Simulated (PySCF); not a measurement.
Rapidly exchanging positions averaged, no solvent model, one computed conformer, non-relativistic Hamiltonian. Coordinates at the PBE0-D3(BJ)/def2-SVP level; GIAO PBE0/pcSseg-1 shieldings; PySCF.

Scale: 1H (σ = 31.27 ppm) and 13C (σ = 184.41 ppm) against TMS (reference shieldings calculated alike). Shifts are as computed. Against solution values, carbons near 30 ppm lie about +2 ppm off and those near 130 ppm about +5 ppm (rms about the fit 1.9 ppm; single classes can miss by 10 ppm). Of 1328 compounds with measured shifts, 309 miss one by over three times the rms of a fit or turn the order of signals round; such compounds aren't used in these exercises. Signals without a measured value on file couldn't be tested in this way; 1H shifts scatter by 0.2 ppm about their fit, and single ones miss by 0.5 ppm.

Question: Order these molecules by the shift of their most shielded carbon, lowest δ first.
A. Fc1ccc(-c2ccccc2)cc1
B. C[SiH](C)n1ncc([SiH3])n1
C. C=C=C(C(F)(F)F)C(F)(F)F

Answer: B (-2.6 ppm, methyl carbon bonded to Si), C (92.1 ppm, terminal carbon of a cumulated C=C=C unit), A (120.9 ppm, aromatic CH).

Question: How many 13C and 1H signals does each give (equivalence by symmetry and fast rotation, but not about amide C–N or C=N bonds)? `Fc1cccc(-c2ccccc2)c1`, `Fc1ccc(-c2ccccc2)cc1`, `C=C=C(C(F)(F)F)C(F)(F)F`, `C[SiH](C)n1ncc([SiH3])n1`

Answer: Fc1cccc(-c2ccccc2)c1: 10 C, 7 H; Fc1ccc(-c2ccccc2)cc1: 8 C, 5 H; C=C=C(C(F)(F)F)C(F)(F)F: 4 C, 1 H; C[SiH](C)n1ncc([SiH3])n1: 3 C, 4 H.

Time and hardware: 4 timed runs behind this (PBE0/pcSseg-1 NMR shielding; inputs of 13 to 22 atoms) took 19 to 41 s of wall time each, on 1 to 2 threads of Arm Neoverse V1 or Intel Xeon Platinum 8488C. The hosts were shared with other jobs, which can slow a run.
